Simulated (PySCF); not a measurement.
# [Lu(CO)]3+ at several levels of theory

Computed with PySCF 2.14.0 (density fitting, no spin-orbit coupling) at the geometry relaxed with PBE0:

```xyz
3
[Lu(CO)]3+ (singlet in the valence; each metal's 4f electrons, 14 of them, lie in its core potential, out of spins and levels)
Lu    0.0000    0.0000   -0.5132
C     0.0000    0.0000    1.9681
O     0.0000    0.0000    3.0786
```

```tsv
level	basis	state	HOMO (eV)	gap (eV)	charge on Lu1 (e)	population of f-type functions on Lu1 (polarisation alone where 4f lies in the core)	dipole about the centre of mass (D)	largest force component (eV/Å)
PBE0	Lu lcecp-1-SVP with ECP60, C def2-SVP, O def2-SVP	singlet	-29.35	7.74	2.60	0.01	0.96	0.00
r2SCAN	the same	singlet	-28.09	6.10	2.61	0.01	0.93	0.80
PBE0	Lu lcecp-1-TZVP with ECP60, C def2-TZVP, O def2-TZVP	singlet	-29.20	7.62	2.65	0.01	0.85	0.64
```

In the lcecp rows the 4f levels are missing from HOMO and gap, and the state counts the valence alone.

Charges are Mulliken's, which hang on the basis. The relaxation used the grid (50, 194), these runs (75, 302) or, all-electron (x2c bases, spin-free X2C Hamiltonian), (99, 590).

(1) What does BP86 with Lu lcecp-1-SVP with ECP60, C def2-SVP, O def2-SVP give here?

An lcecp potential fixes the number of 4f electrons, so in runs with it no electron can move into or out of that shell.

## Answers

(1) state singlet, HOMO (eV) -27.85, gap (eV) 5.16, charge on Lu1 (e) 2.55, population of f-type functions on Lu1 (polarisation alone where 4f lies in the core) 0.01, dipole about the centre of mass (D) 0.48, largest force component (eV/Å) 2.22. Time: 1.5 s on 2 threads of Intel(R) Xeon(R) Platinum 8559C (Emerald Rapids), on a shared host, from an already converged density.
